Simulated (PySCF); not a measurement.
## Solvent effects on NMR parameters

Mapped SMILES: `[CH3:1][S:2][C@@H:3]([C@@H:4]([CH3:5])[F:6])[C:7]([F:8])([F:9])[F:10]`. Each H is labelled by its parent atom.

GIAO PBE0/pcSseg-1 in PySCF on one PBE0-D3(BJ)/def2-SVP conformer, non-relativistic, equivalent nuclei averaged. Solvents enter as an IEF-PCM continuum (tetrahydrofuran with ε = 7.4, acetone with ε = 20.5) around the gas-phase geometry. Shifts are referred to TMS, CS2, CFCl3 computed in the same medium.

In tetrahydrofuran, δ in ppm: C7 132.8, C4 91.1, C3 54.0, C5 20.7, C1 18.9, S2 -83.7, F8/F9/F10 -78.5, F6 -204.7, H(C4) 5.39, H(C3) 2.53, H(C1) 2.30, H(C5) 1.65. Dipole moment 2.56 D.

Problem. How does each δ change in the more polar medium?

Solution. 
```
    atoms                              environment  Δδ, acetone
       C7                               CF3 carbon         +0.2
       C4                       sp3 CH bonded to F         +0.3
       C3                       sp3 CH bonded to S          0.0
       C5                            methyl carbon         +0.1
       C1                methyl carbon bonded to S         +0.1
       S2                           sulfide sulfur         -1.1
F8/F9/F10                  fluorine of a CF3 group         +0.1
       F6                fluorine on an sp3 carbon         -0.3
    H(C4)        hydrogen on an sp3 CH bonded to F        +0.03
    H(C3)        hydrogen on an sp3 CH bonded to S        +0.09
    H(C1)  hydrogen on a methyl carbon bonded to S         0.00
    H(C5)              hydrogen on a methyl carbon        +0.01
```

Changes are relative to tetrahydrofuran. The dipole moment becomes 2.64 D in acetone.

Problem. Which of the listed nuclei move most (in ppm), and what does the model miss?

Solution. S2 (sulfide sulfur, -1.1 ppm) in acetone. A continuum only polarises the solute; specific hydrogen bonds, the anisotropy of aromatic solvents and changes of geometry or conformer are outside it.

Of two timed runs behind this (PBE0/pcSseg-1 NMR shielding; inputs of 18 atoms), the shorter needed 90 s of wall time and the longer 1.7 min, on one thread of Intel Xeon Platinum 8259CL. The hosts were shared with other jobs.
